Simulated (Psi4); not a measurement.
Psi4 was given this input:
```
memory 2 GB

molecule mol {
0 3
C    -2.085393   -0.430024    0.057358
Si   -0.225654   -0.046532    0.006206
Cl    0.680406   -1.195024   -1.390628
Cl    0.067757    1.900728   -0.455550
Cl    0.609762   -0.425689    1.808829
H    -2.266306   -1.469266    0.317442
H    -2.594686    0.186602    0.792742
H    -2.552211   -0.245996   -0.906287
}

set {
  basis 6-31g
  reference uks
}

energy('tpss')
print_variables()
```

Question: Predict the number of basis functions from TPSS/6-31G (Psi4 1.11).

Answer: 67

Question: Give the total energy at the level TPSS/6-31G.

Answer: -1709.7989 Eh

Question: Estimate the dipole moment that TPSS/6-31G returns for this input.

Answer: 2.84 D

These values belong to the state on which the SCF converged, which isn't shown to be the lowest.
